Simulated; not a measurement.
Consider the ligand exchange at a Ge–N bond: `[GeH3][N]1C=C1` + HBr → `[GeH3][Br]` + `C1=CN1`.

Computed with an electronic-structure code on PBE0-D4/def2-TZVP structures; ΔE is electronic, products minus reactants. CCSD(T)/CBS is the MP2 limit (def2-TZVPP, def2-QZVPP) plus CCSD(T) − MP2 in def2-TZVPP, frozen cores. Functionals use def2-TZVPP. B3LYP here is the variant with VWN-RPA as its local correlation; programs differ in this. For Br, Ge outer-core shells are correlated without core-valence functions, which leaves a few kJ/mol of doubt a bond. Scalar relativity is left out up to krypton.

(1) Is it downhill or uphill in electronic energy at CCSD(T)/CBS, and by how much? (An estimate is asked.)

(2) What do these levels give: PBE-D4, B3LYP-D4, r2SCAN0-D4, PBE0, CCSD(T)/def2-SVP, SCS-MP2/def2-QZVPP? (Estimate.)

Largest T1 diagnostic among the species: 0.013.

Results:

(1) The program gave: Downhill: ΔE = -0.96 eV.

(2) The program gave: PBE-D4 -0.95, B3LYP-D4 -0.97, r2SCAN0-D4 -1.05, PBE0 -1.06, CCSD(T)/def2-SVP -0.93, SCS-MP2/def2-QZVPP -0.96 eV.

From PBE to PBE0 (25 % exact exchange), in def2-TZVPP and without D4, ΔE moves by −0.07 eV. The D4 term adds +0.05 eV with B3LYP and +0.03 eV with PBE0; it sums over pairs of atoms, weighted by their polarisabilities, and B3LYP, whose exchange is more repulsive, gets the larger term. Leaving LDA and LC-ωPBE aside and taking each functional with its dispersion term where it has one, the values, not all of them listed here, spread over 0.16 eV, from BHLYP-D4 to BLYP-D4. LDA lies +0.10 eV from PBE without D4.

Wall-clock times of runs on species here (2 to 9 atoms): BLYP-D4/def2-TZVPP single point (4 runs), 0.44 to 2.3 s each; LC-wPBE/def2-TZVPP single point (4 runs), 0.55 to 2.9 s each; MP2/def2-QZVPP single point (3 runs), 4.4 to 24 s each; PBE0-D4/def2-TZVP vibrational analysis (4 runs), 3.5 s to 2.4 min each. They ran on 2 to 4 threads of AMD EPYC 7R13 or Arm Neoverse V2. The hosts were shared, so the times are rough. The program was a development build.
